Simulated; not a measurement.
Isolated molecules relaxed with PBE0-D4/def2-TZVP; ΔE leaves out vibrations. CBS: MP2 limit from def2 TZ/QZ plus the TZ coupled-cluster correction, frozen cores. Functionals use def2-TZVPP. B3LYP here is the variant with VWN-RPA as its local correlation; programs differ in this. Each species was taken in one conformer, which may not be the lowest.

`O=C1CC[SiH2]1` → `C=C1[SiH2]C1O`  (isomerisation)

Question: Is it downhill or uphill in electronic energy at CCSD(T)/CBS, and by how much? (An estimate is asked.)

Answer: The calculation gave: Uphill: ΔE = +212.4 kJ/mol.

Question: What do these levels give: B3LYP-D4, ωB97M-V, HF/def2-TZVPP, MP2/def2-TZVPP, SCS-MP2/def2-TZVPP, CCSD/def2-TZVPP? (An estimate is asked.)

Answer: The calculation gave: B3LYP-D4 198.8, ωB97M-V 230.0, HF/def2-TZVPP 280.3, MP2/def2-TZVPP 219.5, SCS-MP2/def2-TZVPP 228.6, CCSD/def2-TZVPP 232.1 kJ/mol.

Largest T1 diagnostic among the species: 0.023, so the coupled-cluster value is less sure than usual.

In def2-TZVPP, CCSD(T) changes the Hartree–Fock value by −67.5 kJ/mol (the triples alone add −19.3 kJ/mol) and MP2 changes it by −60.8 kJ/mol. From PBE to PBE0 (25 % exact exchange), in def2-TZVPP and without D4, ΔE moves by +28.0 kJ/mol. The D4 term adds −3.3 kJ/mol with B3LYP and −1.8 kJ/mol with PBE0; it sums over pairs of atoms, weighted by their polarisabilities, and B3LYP, whose exchange is more repulsive, gets the larger term.

Wall-clock times of runs on species here (11 atoms): PBE0-D4/def2-TZVPP single point (2 runs), 1.9 to 2.4 s each; B97M-V/def2-TZVPP single point, 4.8 s; PBE0-D4/def2-TZVP relaxation (2 runs), 22 to 27 s each; PBE0-D4/def2-TZVP vibrational analysis, 2.2 min. They ran on 4 threads of Intel Xeon Platinum 8488C or virtual AMD Turin. The hosts were shared, and the program was a development build.
